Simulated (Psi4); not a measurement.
The Psi4 input:
```
memory 2 GB

molecule mol {
0 2
B    -0.010656    0.711357   -0.062668
Cl    1.485705   -0.084460   -0.014395
Cl   -1.482571   -0.124763    0.032827
}

set {
  basis 6-31g*
  reference uhf
}

energy('mp2.5')
print_variables()
```

Problem. What does this run give for the nuclear repulsion energy, MP2 correlation energy?

Solution. 
* **nuclear repulsion energy**: 104.5689 Eh
* **MP2 correlation energy**: -0.3428 Eh

These values belong to the state on which the SCF converged, which isn't shown to be the lowest.
